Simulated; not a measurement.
The gradient vanishes at this geometry of SnCl3.

```xyz
4

Sn     0.4755     0.2486    -0.5092
Cl     2.7312    -0.4810     0.0167
Cl    -1.1141    -0.6279     1.2648
Cl    -2.0926     0.8602    -0.7722
```
Charge 0, spin multiplicity 4.

Task: Is this stationary point a minimum or a saddle point for B3LYP (VWN5)/def2-TZVP with def2 ECPs, unrestricted? Give the evidence from the Hessian.

Result: Minimum. Harmonic wavenumbers (cm⁻¹): 55, 77, 163, 181, 262, 282. At this level the state lies 3.96 eV above the end found at multiplicity 2. At this point <S²> = 3.76. Spin–orbit coupling is left out, which matters for heavy atoms.
